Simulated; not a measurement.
Effect of the nuclear size on the nobelium ion No77+, [Ar] 3d7. Method: Dirac Kohn-Sham, PBE, spin-unpolarised, spherical densities, finite nucleus; open shells fill j = l - 1/2 first; Fermi nuclear charge, rms radius 5.9 fm; computed with a radial shooting solver on a logarithmic mesh with Libxc functionals. The rms radius is varied about that value; shifts are against it.

rms radius (fm)  total energy shift (eV)  density at nucleus (e/bohr^3)  1s1/2 shift (meV)  2s1/2 shift (meV)  3s1/2 shift (meV)  3p1/2 shift (meV)  3d5/2 shift (meV)  4s1/2 (empty) shift (meV)  4p1/2 (empty) shift (meV)
5.0141                              -270                      1.612e+07            -102000             -19500              -5030               -671                115                      -1850                       -265
5.5745                              -101                      1.493e+07             -38000              -7250              -1870               -250               42.9                       -688                      -98.9
5.8989                                 0                      1.432e+07              0.000              0.000              0.000              0.000              0.000                      0.000                      0.000
6.4121                               162                      1.348e+07              61400              11700               3010                405              -69.2                       1110                        160
7.238                                431                      1.234e+07             163000              31000               7990               1080               -184                       2940                        426

Slopes of the eigenvalues against <r^2> in GHz/fm^2, as finite differences over the two radii next to the reference (eigenvalue slopes, not the field-shift constants of lines): 1s1/2 2390000, 2s1/2 456000, 3s1/2 118000, 3p1/2 15800, 3d5/2 -2700, 4s1/2 (empty) 43300, 4p1/2 (empty) 6230.

Time and hardware: 5 timed runs behind this took 0.07 to 0.08 s of wall time each (median 0.07 s), on one thread of Intel Xeon Platinum 8375C. The hosts were shared with other jobs.
